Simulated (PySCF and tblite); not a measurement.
4 constitutional isomers of C₁₀H₁₂O:

| isomer | SMILES |
| --- | --- |
| A | [CH3:1][c:2]1[cH:3][c:4]([CH3:5])[c:6]([CH:7]=[O:8])[cH:9][c:10]1[CH3:11] |
| B | [CH3:1][C:2](=[O:3])[c:4]1[cH:5][cH:6][c:7]([CH3:8])[cH:9][c:10]1[CH3:11] |
| C | [CH3:1][C:2](=[O:3])[c:4]1[c:5]([CH3:6])[cH:7][cH:8][cH:9][c:10]1[CH3:11] |
| D | [CH3:1][c:2]1[cH:3][c:4]([CH3:5])[c:6]([CH:7]=[O:8])[c:9]([CH3:10])[cH:11]1 |

Measured ¹³C shifts of one of them (ppm against TMS, one entry a carbon; solvent CDCl3; Stadelmann, Balmer, Riniker, Ebert, PCCP 2022): 193, 143.8, 141.5, 141.5, 130.5, 130.5, 130, 21.5, 20.5, 20.5.

Each isomer is a Boltzmann average at 298.15 K over at most 3 conformers: GFN2-xTB geometries, energies PBE0/pcSseg-1 (IEF-PCM, chloroform) (D3(BJ) added where defined), GIAO shieldings PBE0/pcSseg-1 (IEF-PCM, chloroform), GFN2-xTB thermal terms. Programs: PySCF with density fitting and tblite.

Computed shifts in falling order:

```tsv
carbon	measured	A	B	C	D
1	193	200.1	209.0	223.7	200.0
2	143.8	152.8	151.4	150.0	154.1
3	141.5	148.0	148.9	139.1	151.9
4	141.5	141.5	138.2	139.1	151.9
5	130.5	141.0	138.0	135.1	136.1
6	130.5	138.4	137.4	132.9	136.1
7	130	135.8	132.2	132.9	131.4
8	21.5	23.8	33.0	36.9	25.0
9	20.5	23.6	26.7	21.0	25.0
10	20.5	22.5	24.4	21.0	24.6
```

Question: Which structure fits the measured spectrum?

Answer: After a straight-line fit of each column to the measured values (slope held to 0.85 to 1.15; an offset alone for few or close values), with errors scored by one-sided Student-t tails (width 1.5 ppm, 10 degrees of freedom):

```tsv
isomer	slope	mean error (ppm)	largest error	P (%)
A	1.031	1.74	6.2	84.1
B	1.009	3.32	10.1	0.0
C	1.043	6.60	20.3	0.0
D	1.026	1.98	5.3	15.9
```

The score favours A, but the compound measured is D. Its computed assignment: ¹H (against TMS): 10.92 (H7, 1H), 7.39 (H3/H11, 2H), 2.86 (H5/H10, 6H), 2.55 (H1, 3H). ¹³C (against TMS): 200.0 (C7), 154.1 (C2), 151.9 (C4/C9), 136.1 (C3/C11), 131.4 (C6), 25.0 (C5/C10), 24.6 (C1).

Shifts are unscaled: against experiment ¹³C can be off by 15 ppm or more and ¹H by 0.8 ppm. At least one structure keeps an imaginary mode at the tight-binding level. The search found a single conformer for at least one isomer; other rotamers may be missing.

Cost: the run behind this (23 atoms in its input) took 8.7 min (wall time) on one thread of Arm Neoverse V2, with a peak memory of 1.5 GiB. The host was shared with other jobs.
